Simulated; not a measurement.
Values are calculated unless marked as measured or tabulated.
Neutral meitnerium inside a hard spherical wall (all orbitals vanish at R), configuration held at [Rn] 5f14 6d7 7s2 and not refilled when levels cross. Code: a radial shooting solver on a logarithmic mesh with Libxc functionals. Model: scalar-relativistic Kohn-Sham, PBE, spin-polarised, spherical densities, finite nucleus; open shells are filled with parallel spins first (spin-orbit coupling, left out, can overturn this in heavy ions); Fermi nuclear charge, rms radius 6.02 fm (estimated from 0.836 A^(1/3) + 0.57 fm). Eigenvalues in eV for spin up, with the zero of energy where the potential of the charges vanishes at infinity; a dash marks a level that is unbound or too diffuse for the functional's potential to be trusted. A positive occupied level is held by the wall or, in an anion where self-interaction has pushed it up, behind a barrier. The pressure on the wall is -dE/dV.

R (bohr)  E (hartree)  kinetic (hartree)    e(6p)    e(5f)   e(7s)   e(6d)  e(7p, empty)  e(7d, empty)  pressure (GPa)
free      -43589.3718          56377.888  -51.135  -50.050  -8.606  -6.576             -             -               0
20        -43589.3718          56377.888  -51.135  -50.050  -8.606  -6.576        -1.197             -        < 0.0001
15        -43589.3718          56377.888  -51.135  -50.050  -8.606  -6.576        -1.193             -        < 0.0001
7         -43589.3655          56377.949  -50.857  -49.766  -8.384  -6.330        -0.217         6.753           0.426
5         -43589.2594          56378.671  -48.783  -47.576  -6.487  -4.482         3.941        17.200            15.5
3.5       -43588.2184          56383.863  -40.387  -38.155   4.324   3.917        22.677        50.189             366
3         -43586.6276          56390.967  -33.227  -29.768  17.077  12.324        42.904        80.105            1290
2.5       -43582.1502          56410.140  -19.541  -14.026  47.126  30.164        86.939        138.96            5600
1.5       -43500.7348          56716.443   126.56   107.23  396.36  225.00        518.37        637.31          284000

Time and hardware: 9 timed runs behind this took 0.32 to 0.5 s of wall time each (median 0.4 s), on one thread (processor not recorded).
